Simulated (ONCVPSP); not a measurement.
# Building the ONCV potential for uranium (U) (LDA (Perdew-Wang 92), scalar-relativistic).

```json
{
  "Element": "U",
  "Generator": "ONCVPSP 4.0.1",
  "Type": "optimised norm-conserving Vanderbilt (ONCV)",
  "Functional": "LDA (Perdew-Wang 92)",
  "Relativity": "scalar-relativistic",
  "Frozen core": "[Xe] 4f14 5d10",
  "Valence charge": "14",
  "Reference configuration": "5f3 6s2 6p6 6d1 7s2",
  "Partial waves": "6s+7s: rc 2.40 bohr, ncon 5, nbas 7, qcut 6.2 1/bohr, 2 projectors; 6p: rc 2.20 bohr, ncon 3, nbas 6, qcut 5.8 1/bohr, 2 projectors, debl 3.6 Ha; 6d: rc 4.00 bohr, ncon 4, nbas 9, qcut 3.4 1/bohr, 1 projector; 5f: rc 1.45 bohr, ncon 4, nbas 9, qcut 13.2 1/bohr, 2 projectors, debl 2.4 Ha",
  "Local potential": "polynomial inside 1.25 bohr (lpopt 1, dvloc0 -1 Ha)",
  "Core correction": "Teter function, fcfact 5.25, rcfact 1"
}
```

All-electron outer shells of the reference configuration (LDA (PZ), scalar-relativistic, ld1.x):

```
shell  level (eV)  outermost node (bohr)  outermost maximum (bohr)
   5d      -99.00                   0.43                      0.80
   6s      -48.09                   0.78                      1.35
   6p      -23.37                   0.89                      1.61
   7s       -4.40                   1.75                      3.46
   5f       -3.48                   0.44                      1.07
   6d       -2.47                   1.07                      2.41
```

Problem. Does the generator finish with these settings?

Solution. No. ONCVPSP 4.0.1 stopped with "test_data: must have ncon+3 <= nbas <= ncon+5, l= 0": the input breaks a rule of the program on the basis size: nbas must lie between ncon + 3 and ncon + 5.

Run time: the ONCVPSP run behind this lasted 0.01 s of wall time on one thread (processor not recorded).
